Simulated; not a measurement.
Species: Tc17+. Configuration: [Ar] 3d8. Calculated with a radial shooting solver on a logarithmic mesh with Libxc functionals: Dirac Kohn-Sham, PBE, spin-unpolarised, spherical densities, finite nucleus; open shells fill j = l - 1/2 first; Fermi nuclear charge, rms radius 4.4112 fm.

Normalised radial functions P(r) = r R(r) (large component), r in bohr:

r          3d3/2
0.002048  0.0000
0.00229   0.0000
0.002562  0.0001
0.002865  0.0001
0.003205  0.0001
0.003585  0.0001
0.004009  0.0002
0.004485  0.0002
0.005016  0.0003
0.00561   0.0004
0.006275  0.0006
0.006963  0.0008
0.007788  0.0011
0.008711  0.0015
0.009744  0.0020
0.0109    0.0027
0.01219   0.0036
0.01363   0.0049
0.01525   0.0066
0.01706   0.0089
0.01908   0.0120
0.02134   0.0162
0.02387   0.0217
0.0267    0.0289
0.02986   0.0385
0.0334    0.0509
0.03736   0.0672
0.04179   0.0881
0.04674   0.1148
0.05228   0.1487
0.05848   0.1911
0.06541   0.2437
0.07316   0.3080
0.08183   0.3852
0.09153   0.4767
0.1024    0.5827
0.1145    0.7029
0.1281    0.8357
0.1433    0.9781
0.1602    1.1253
0.1792    1.2708
0.2005    1.4063
0.2242    1.5228
0.2488    1.6053
0.2783    1.6578
0.3113    1.6650
0.3482    1.6226
0.3894    1.5304
0.4356    1.3929
0.4872    1.2194
0.5449    1.0227
0.6095    0.8181
0.6817    0.6209
0.7625    0.4446
0.8529    0.2981
0.954     0.1856
1.067     0.1062
1.193     0.0553
1.335     0.0259

3d3/2: eigenvalue -692.96 eV, 0 radial nodes, <r> = 0.372 bohr, 90 % of the charge inside 0.585 bohr.

Cost: the run behind this took 0.07 s (wall time) on one thread (processor not recorded).
